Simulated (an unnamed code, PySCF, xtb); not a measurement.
Constitutional and geometric isomers with formula CH7BN2. All species are isolated molecules in the gas phase. One relaxed conformer stands for each flexible species; it need not be the lowest. Strings in code marks are SMILES.

Quantity: electronic energy of isomers of CH7BN2 relative to `CNBN` (C–N–B–N torsion 180°), in kcal/mol.

Level 1: frozen-core CCSD(T)/cc-pVTZ // B3LYP-D3(BJ)/def2-TZVP (unnamed code)
Level 2: B3LYP-D3(BJ)/def2-TZVP (PySCF)
Level 3: PBE-D3(BJ)/def2-TZVP // B3LYP-D3(BJ)/def2-TZVP (PySCF)
Level 4: GFN2-xTB (xtb)

```
species   level 1  level 2  level 3  level 4
--------  -------  -------  -------  -------
`BC(N)N`     74.6     75.5     74.1     60.1
`NBCN`       24.8     25.7     24.7     29.0
`BNCN`       33.0     33.8     33.1     19.3
```
